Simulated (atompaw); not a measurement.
Scattering properties, PAW (atompaw) potential for Sr

atompaw 4.2.0.5 input, output lines left out:

```
Sr 38
GGA-PBESOL scalarrelativistic loggrid 1500 logderivrange -4 5 226
5 5 4 0 0 0
5 0 1.5
5 1 0
4 2 0
0 0 0
c
c
c
c
v
c
c
v
v
c
v
3
3.00 2.70 2.00 2.90
y
-0.05
n
n
y
3.35
n
y
0.3
n
custom polynom2 7 10 vanderbiltortho gaussian
4 0.5 ultrasoft
3.00
3.00
2.50
3.00
3.00
3.00
2.45
```

The phase is arctan(r·u′/u) with u = r·R(r), unwrapped; energies in Ry, scanned from -4 to 5 Ry. A pole is an energy at which the radial function vanishes at the test radius. The pseudo phase is shifted by a multiple of π to meet the all-electron one at the reference energy, and phase errors are pseudo minus all-electron; the curves can meet again beyond the range given. Levels narrower than the energy grid can be missing from the lists of poles.

```csv
channel,radius (bohr),reference energy (Ry),"poles, all-electron","poles, pseudo",unbroken range about the reference energy with phases within 0.05 rad,phase error 1 Ry above the reference energy (rad)
s,3.00,-0.43,"-3.17, 2.10","-3.22, 1.94, 4.30",-3.1 to 2.4,-0.001
p,3.00,-0.24,"-1.76, 3.12","-1.77, 1.63",below 0.3,-0.344
d,3.00,-0.29,0.38,0.43,below 1.4,+0.025
f,3.00,0.30,2.46,"0.86, 3.12",below 0.8,-2.983
```

Note: ghost state, extra bound levels that the all-electron valence spectrum of the same l lacks: s at -44.4 eV. A true bound ghost makes a file unfit for plane-wave use.

Phases in the p channel:

```
E (Ry)  all-electron  pseudo
 -4.00         1.380   1.375
 -3.76         1.371   1.365
 -3.52         1.360   1.354
 -3.28         1.347   1.341
 -3.04         1.330   1.323
 -2.80         1.306   1.299
 -2.56         1.267   1.260
 -2.32         1.184   1.175
 -2.08         0.758   0.740
 -1.84        -1.457  -1.458
 -1.60        -1.683  -1.686
 -1.36        -1.757  -1.760
 -1.12        -1.806  -1.809
 -0.88        -1.851  -1.854
 -0.64        -1.902  -1.904
 -0.40        -1.967  -1.968
 -0.16        -2.059  -2.059
  0.08        -2.205  -2.212
  0.32        -2.463  -2.512
  0.56        -2.945  -3.159
  0.80        -3.589  -3.936
  1.04        -4.043  -4.343
  1.28        -4.284  -4.543
  1.52        -4.421  -4.666
  1.76        -4.507  -4.759
  2.00        -4.566  -4.844
  2.24        -4.610  -4.937
  2.48        -4.645  -5.056
  2.72        -4.673  -5.239
  2.96        -4.698  -5.565
  3.20        -4.719  -6.147
  3.44        -4.740  -6.783
  3.68        -4.759  -7.162
  3.92        -4.779  -7.362
  4.16        -4.799  -7.479
  4.40        -4.820  -7.555
  4.64        -4.845  -7.608
  4.88        -4.874  -7.647
```

Timing: the atompaw run behind this took 4.2 s (wall time) on one thread (processor not recorded).
